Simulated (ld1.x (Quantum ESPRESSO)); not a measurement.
Pseudopotential generation for F (Z = 9): ultrasoft, revPBE, non-relativistic.

ld1.x (Quantum ESPRESSO) 7.5 input, shortened:

```
&input
   title='F', zed=9., rel=0, dft='REVPBE', iswitch=3,
   config='[He] 2s2 2p5 3d-2'
 /
 &inputp
   pseudotype=3, tm=.true., lloc=-2, rcloc=0.90,
   nlcc=.true.,
   which_augfun='PSQ', rmatch_augfun=0.40
 /
5
2S  1  0   2.00   0.00  0.55  0.70  0.0
2S  1  0   0.00  -1.75  0.55  0.70  0.0
2P  2  1   5.00   0.00  0.85  1.15  0.0
2P  2  1   0.00   1.10  0.85  1.15  0.0
3D  3  2  -2.00  -0.20  0.80  0.90  0.0
 &test
   configts(1)='2s2 2p5'
 /
```

All-electron outer shells of the reference configuration (revPBE, non-relativistic, ld1.x):

```tsv
shell	level (eV)	outermost node (bohr)	outermost maximum (bohr)
2s	-29.85	0.24	0.76
2p	-11.05	–	0.71
```

**Question.** Does this generation succeed?

**Answer.** No. ld1.x (Quantum ESPRESSO) 7.5 stopped with "run_pseudo: Errors in PS-KS equation": the pseudo-atom solver did not find the valence states with the expected number of nodes, which is the usual sign of a ghost state.

Cost: the run behind this lasted 0.36 s of wall time on one thread (processor not recorded).
